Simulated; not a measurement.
Series: metal phthalocyanines. Isolated molecules, 0 K electronic values unless said otherwise. Each species was relaxed from one start; no search for lower structures was made at this level. Multiplicities of some members were assumed. In the def2 sets, heavy atoms carry core potentials.

Method: PBE-D3(BJ)/def2-SVP. All candidates: neutral, multiplicity 1.

```yaml
vertical ionisation energy (Delta-SCF): 6.32 eV
HOMO–LUMO gap: 1.42 eV
LUMO: -3.47 eV
```

Task: Identify which member has these values.
A) chlorogallium phthalocyanine
B) Mg phthalocyanine
C) chloroaluminium phthalocyanine
D) hexadecafluoro Zn phthalocyanine

Result: B, Mg phthalocyanine. The others give chlorogallium phthalocyanine: 6.49 eV, 1.40 eV, -3.67 eV; hexadecafluoro Zn phthalocyanine: 6.79 eV, 1.31 eV, -4.10 eV; chloroaluminium phthalocyanine: 6.47 eV, 1.39 eV, -3.66 eV
